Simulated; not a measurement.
`OB(O)S` + `[OH][Zn-]1[O]C(C(F)(F)F)=CC(C(F)(F)F)=[O+]1` → `O[B-]1(O)OC(C(F)(F)F)=CC(C(F)(F)F)=[O+]1` + `[OH][Zn][SH]`  (redistribution)

Isolated molecules relaxed with PBE0-D4/def2-TZVP; ΔE leaves out vibrations. CCSD(T)/CBS is the MP2 limit (def2-TZVPP, def2-QZVPP) plus CCSD(T) − MP2 in def2-TZVPP, frozen cores. Functionals use def2-TZVPP. B3LYP here is the variant with VWN-RPA as its local correlation; programs differ in this. Scalar relativity is left out up to krypton. Each species was taken in one conformer, which may not be the lowest.

`OB(O)S`:

Cartesian coordinates in Å:
```
O 1.195 0.056 -0.131
B -0.144 -0.204 -0.160
O -0.609 -1.190 -0.967
S -1.417 0.675 0.815
H 1.462 0.762 0.458
H 0.099 -1.619 -1.456
H -0.585 1.521 1.442
```

`[OH][Zn-]1[O]C(C(F)(F)F)=CC(C(F)(F)F)=[O+]1`:

Cartesian coordinates in Å:
```
O -3.146 -2.659 0.640
Zn -1.807 -1.508 0.373
O -1.529 0.345 0.855
C -0.497 1.009 0.578
C -0.560 2.458 1.090
F -1.600 3.084 0.545
F 0.540 3.149 0.795
F -0.710 2.464 2.411
C 0.633 0.590 -0.107
C 0.763 -0.707 -0.603
C 2.076 -1.024 -1.348
F 2.199 -0.229 -2.415
F 2.116 -2.280 -1.753
F 3.123 -0.801 -0.550
O -0.055 -1.650 -0.522
H -2.986 -3.530 0.272
H 1.441 1.288 -0.263
```

`O[B-]1(O)OC(C(F)(F)F)=CC(C(F)(F)F)=[O+]1`:

```xyz
19

O     0.588   -1.749    2.340
B     0.370   -1.438    1.008
O     0.433   -2.482    0.095
O    -1.025   -0.736    0.821
C    -1.226    0.123   -0.080
C    -2.700    0.470   -0.292
F    -3.211    0.976    0.827
F    -2.851    1.367   -1.265
F    -3.386   -0.619   -0.616
C    -0.228    0.763   -0.796
C     1.063    0.511   -0.365
C     2.249    1.310   -0.908
F     2.812    2.007    0.076
F     3.158    0.492   -1.422
F     1.865    2.162   -1.857
O     1.373   -0.329    0.522
H     0.537   -1.007    2.943
H     0.627   -3.315    0.527
H    -0.447    1.493   -1.556
```

`[OH][Zn][SH]`:

Cartesian coordinates in Å:
```
O -0.493 -1.539 -0.956
Zn 0.152 -0.242 0.065
S 0.915 1.245 1.417
H -0.357 -1.433 -1.899
H -0.217 1.968 1.373
```

Q: Is it downhill or uphill in electronic energy at CCSD(T)/CBS, and by how much? (Best estimate.)

A: the program gave: Nearly level: ΔE = +0.5 kcal/mol.

Q: What do these levels give: BLYP-D4, r2SCAN-D4, PBE0-D4, BHLYP-D4, ωB97X-V, B3LYP, r2SCAN0, RPA@PBE/def2-TZVPP, HF/def2-SVP, CCSD/def2-TZVPP, HF/def2-QZVPP, CCSD/CBS(def2)? (Estimate.)

A: the program gave: BLYP-D4 -0.7, r2SCAN-D4 -1.9, PBE0-D4 -2.1, BHLYP-D4 0.9, ωB97X-V -0.6, B3LYP 0.0, r2SCAN0 -1.2, RPA@PBE/def2-TZVPP 1.5, HF/def2-SVP 9.6, CCSD/def2-TZVPP 0.8, HF/def2-QZVPP 6.1, CCSD/CBS(def2) 1.2 kcal/mol.

Largest T1 diagnostic among the species: 0.016.

From PBE to PBE0 (25 % exact exchange), in def2-TZVPP and without D4, ΔE moves by +0.8 kcal/mol. In def2-TZVPP, CCSD(T) changes the Hartree–Fock value by −5.3 kcal/mol (the triples alone add −0.7 kcal/mol) and MP2 by −6.7 kcal/mol.

Wall-clock times of runs on species here (5 to 19 atoms): BLYP-D4/def2-TZVPP single point (4 runs), 1.7 to 3.3 s each on 2 to 11 threads, plus one NVIDIA H100 GPU for 2 of the runs; PBE0-D4/def2-TZVPP single point (4 runs), 2.1 to 3.5 s each on 2 to 11 threads, plus one NVIDIA H100 GPU for 2 of the runs; r2SCAN-D4/def2-TZVPP single point (4 runs), 3 to 5.5 s each on 2 to 11 threads, plus one NVIDIA H100 GPU for 2 of the runs; CCSD(T)/def2-SVP single point (2 runs), 2.2 to 7.5 s each on 2 to 11 threads, plus one NVIDIA H100 GPU for one of the runs; MP2/def2-QZVPP single point (2 runs), 6 to 47 s each on 2 to 11 threads, plus one NVIDIA H100 GPU for one of the runs; CCSD(T)/def2-TZVPP single point (2 runs), 57 s to 1.7 min each on 2 to 11 threads, plus one NVIDIA H100 GPU for one of the runs. The processor was AMD EPYC 7R13 (where recorded). Some hosts were shared with other jobs. The program was a development build.
